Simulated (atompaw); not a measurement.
## Logarithmic derivatives: carbon (C), PAW (atompaw)

C, PAW, made with atompaw 4.2.0.5 (PBE, scalar-relativistic). Core [He], reference 2s1 2p3. Waves: 2s (bound): rc 2.85 bohr; 2s channel at 0.15 Ry: rc 1.25 bohr; 2p (bound): rc 2.85 bohr; 2p channel at 1.35 Ry: rc 2.85 bohr. Local part: vpsmatchnc scheme with l = 2 at 0 Ry, radius 1.90 bohr. Core correction: smooth core density matched at 2.45 bohr. Augmentation charge: sinc compensation charge, radius 2.60 bohr; PAW radius 2.85 bohr; waves and projectors: custom rrkj vanderbiltortho.

The phase is arctan(r·u′/u) with u = r·R(r), unwrapped; energies in Ry, scanned from -3 to 5 Ry. A pole is an energy at which the radial function vanishes at the test radius. The pseudo phase is shifted by a multiple of π to meet the all-electron one at the reference energy, and phase errors are pseudo minus all-electron; the curves can meet again beyond the range given. Levels narrower than the energy grid can be missing from the lists of poles.

Task: For each channel, where are the poles, and over which energies does the pseudopotential scatter like the atom?

Result:

| channel | radius (bohr) | reference energy (Ry) | poles, all-electron | poles, pseudo | unbroken range about the reference energy with phases within 0.05 rad | phase error 1 Ry above the reference energy (rad) |
| --- | --- | --- | --- | --- | --- | --- |
| s | 2.85 | -1.04 | -0.84, 3.66 | -0.84, 3.90 | the whole range | +0.000 |
| p | 2.85 | -0.42 | -0.15, 3.63 | -0.15, 3.43 | below 4.2 | -0.002 |

Phases in the p channel:

```csv
E (Ry),all-electron,pseudo
-3.00,1.360,1.359
-2.76,1.350,1.349
-2.52,1.338,1.337
-2.28,1.324,1.322
-2.04,1.307,1.305
-1.80,1.285,1.282
-1.56,1.255,1.253
-1.32,1.212,1.209
-1.08,1.140,1.137
-0.84,0.982,0.979
-0.60,0.344,0.340
-0.36,-1.227,-1.227
-0.12,-1.597,-1.599
0.12,-1.735,-1.737
0.36,-1.832,-1.834
0.60,-1.932,-1.934
0.84,-2.065,-2.068
1.08,-2.288,-2.289
1.32,-2.725,-2.725
1.56,-3.442,-3.444
1.80,-4.000,-4.008
2.04,-4.280,-4.290
2.28,-4.429,-4.440
2.52,-4.520,-4.533
2.76,-4.582,-4.597
3.00,-4.628,-4.645
3.24,-4.664,-4.685
3.48,-4.695,-4.720
3.72,-4.722,-4.752
3.96,-4.747,-4.785
4.20,-4.772,-4.819
4.44,-4.797,-4.860
4.68,-4.825,-4.910
4.92,-4.856,-4.980
```

Run time: the atompaw run behind this took 2.1 s of wall time on one thread (processor not recorded).
